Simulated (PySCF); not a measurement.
Job file and geometry (Å, from GFN2-xTB) of an NMR shielding run on `C=C[O][AlH][Br]`, C₂H₄AlBrO, PySCF 2.14.0, density-fitted response routines, GIAO PBE0/pcSseg-1 NMR shielding, non-relativistic, gas phase; density fitting, a coarse starting grid and PySCF grid level 2 are the driver's defaults:

```
$ OMP_NUM_THREADS=1 python probes_run.py task.json out

{"job": {"kind": "nmr", "xc": "PBE0", "basis": "pcSseg-1"}, "charge": 0, "multiplicity": 1}
C     -1.718222    -0.245953     0.670210
C     -0.983546    -0.184444    -0.423307
O      0.356842     0.009045    -0.413280
Al     1.991254     0.182927    -0.306981
Br     3.010519     2.128863     0.157709
H     -1.276517    -0.144726     1.647123
H     -2.778908    -0.399034     0.612630
H     -1.401294    -0.285359    -1.418093
H      2.813433    -1.055325    -0.551191
```

Problem. Write the output of this run.

Solution. 
```
coarse grid: 39112 points
cycle   1  E = -2969.5182317768  dE = -6.659e-01  |g| = 9.651e-01  |ddm| = 2.815e+00
cycle   2  E = -2969.3644001449  dE =  1.538e-01  |g| = 1.188e+00  |ddm| = 1.124e+00
cycle   3  E = -2969.6025267999  dE = -2.381e-01  |g| = 3.175e-01  |ddm| = 8.870e-01
cycle   4  E = -2969.6182320148  dE = -1.571e-02  |g| = 9.622e-02  |ddm| = 2.336e-01
cycle   5  E = -2969.6203422259  dE = -2.110e-03  |g| = 3.313e-02  |ddm| = 9.197e-02
cycle   6  E = -2969.6205934691  dE = -2.512e-04  |g| = 5.977e-03  |ddm| = 2.524e-02
cycle   7  E = -2969.6206014006  dE = -7.932e-06  |g| = 1.395e-03  |ddm| = 5.266e-03
final grid: 80080 points
cycle   8  E = -2969.6205761324  dE =  4.577e-08  |g| = 1.495e-03  |ddm| = 2.211e-03
cycle   9  E = -2969.6205759733  dE =  1.591e-07  |g| = 1.707e-03  |ddm| = 2.355e-03
cycle  10  E = -2969.6205766280  dE = -6.547e-07  |g| = 1.488e-04  |ddm| = 1.291e-03
cycle  11  E = -2969.6205766331  dE = -5.143e-09  |g| = 1.486e-05  |ddm| = 1.049e-04
cycle  12  E = -2969.6205766332  dE = -4.638e-11  |g| = 8.527e-06  |ddm| = 2.003e-05
converged SCF energy = -2969.6205766332

GIAO shielding tensors (ppm)
atom      isotropic    diamagn.    paramagn.     s11        s22        s33       span
  0 C       86.975     255.671    -168.696    -16.551    120.072    157.404    173.955
  1 C       32.760     249.091    -216.331    -76.720     72.972    102.028    178.749
  2 O      180.088     398.926    -218.838    136.524    177.878    225.863     89.339
  3 Al     429.287     795.253    -365.966    394.160    396.653    497.047    102.888
  4 Br    2624.241    3125.055    -500.814   2320.269   2534.057   3018.396    698.127
  5 H       26.957      31.737      -4.780     24.242     25.581     31.048      6.806
  6 H       27.241      29.165      -1.924     25.165     26.346     30.213      5.048
  7 H       24.864      28.979      -4.116     21.590     25.700     27.301      5.710
  8 H       27.420      28.557      -1.137     22.664     25.214     34.382     11.718
```

Relativistic effects, spin–orbit coupling among them, are left out; they matter for Br and for the light atoms bonded to it.

Size and cost of the density-fitted run: 136 basis functions, 23 s wall time on 1 thread of an Arm Neoverse N1, shared host; peak memory 0.65 GiB.
